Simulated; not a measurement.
Results of a calculation; reference values are marked as such.
All-electron atom: neutral roentgenium in [Rn] 5f14 6d10 7s1 (a chosen configuration; the ground configuration is not known). Level of theory: scalar-relativistic Kohn-Sham, SCAN, spin-polarised, spherical densities, finite nucleus; open shells are filled with parallel spins first (spin-orbit coupling, left out, can overturn this in heavy ions); meta-GGA in the generalised Kohn-Sham scheme; Fermi nuclear charge, rms radius 6.05 fm (estimated from 0.836 A^(1/3) + 0.57 fm) (a radial shooting solver on a logarithmic mesh with Libxc functionals).

Unscreened Slater integrals over Kohn-Sham orbitals (eV). They are taken over the spin-up orbitals.

F0(6d,6d): 13.244
F2(6d,6d): 6.8587
F4(6d,6d): 4.5262
F0(6d,7s): 10.726
G2(6d,7s): 3.8490
F0(6d,6p): 15.654
F2(6d,6p): 7.4025
G1(6d,6p): 8.1384
G3(6d,6p): 5.1042
F0(6d,5f): 16.949
F2(6d,5f): 4.7422
F4(6d,5f): 2.3053
G1(6d,5f): 1.5641
G3(6d,5f): 1.3996
G5(6d,5f): 1.1279
F0(7s,7s): 9.4903
F0(7s,6p): 11.693
G1(7s,6p): 1.2155
F0(7s,5f): 12.210
G3(7s,5f): 0.44964
F0(6p,6p): 20.356
F2(6p,6p): 11.180
F0(6p,5f): 23.910
F2(6p,5f): 9.6357
G2(6p,5f): 4.6406
G4(6p,5f): 3.6958
F0(5f,5f): 33.668
F2(5f,5f): 17.157
F4(5f,5f): 11.444
F6(5f,5f): 8.5072

Time and hardware: the run behind this needed 0.45 s on one thread of Arm Neoverse N1. The host was shared, so the time is rough.
